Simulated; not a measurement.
`C[SiH2][SiH2][SiH2]F` → `C[SiH2][SiH](F)[SiH3]`  (isomerisation)

Isolated molecules relaxed with PBE0-D4/def2-TZVP; ΔE leaves out vibrations. CCSD(T)/CBS adds triple-zeta CCSD(T) − MP2 to the extrapolated MP2 energy (def2 sets, frozen cores). DFT in def2-TZVPP. B3LYP here is the variant with VWN-RPA as its local correlation; programs differ in this. Each species was taken in one conformer, which may not be the lowest.

```csv
level,ΔE (kJ/mol),difference from CCSD(T)/CBS
PBE-D4,9.4,-1.7
r2SCAN-D4,10.6,-0.5
PBE0-D4,10.7,-0.4
B3LYP-D4,9.6,-1.5
ωB97X-V,10.3,-0.8
ωB97M-V,10.9,-0.2
B2PLYP,9.8,-1.3
PBE,8.3,-2.8
r2SCAN,10.2,-0.9
PBE0,9.6,-1.5
B3LYP,7.8,-3.3
HF/def2-TZVPP,9.0,-2.1
MP2/def2-TZVPP,13.1,2.0
SCS-MP2/def2-TZVPP,11.8,0.7
CCSD/def2-TZVPP,11.2,0.1
CCSD(T)/def2-TZVPP,11.6,0.5
HF/def2-QZVPP,8.8,-2.3
MP2/def2-QZVPP,12.7,1.6
SCS-MP2/def2-QZVPP,11.5,0.4
HF/CBS(def2),8.8,-2.3
MP2/CBS(def2),12.6,1.5
CCSD/CBS(def2),10.7,-0.4
CCSD(T)/CBS,11.1,0
```

Largest T1 diagnostic among the species: 0.012.

CCSD(T)/CBS has its own doubt, a few kJ/mol and more with outer-core shells, so smaller differences from it don't rank the levels.

Wall times of runs on species here (14 atoms): PBE0-D4/def2-TZVPP single point (2 runs), 1.4 to 2.1 s each; PBE0-D4/def2-TZVP relaxation (2 runs), 8.5 to 36 s each. They ran on one NVIDIA H100 GPU, with 2 threads of AMD EPYC 7R13. The hosts and some GPUs were shared, and the program was a development build.
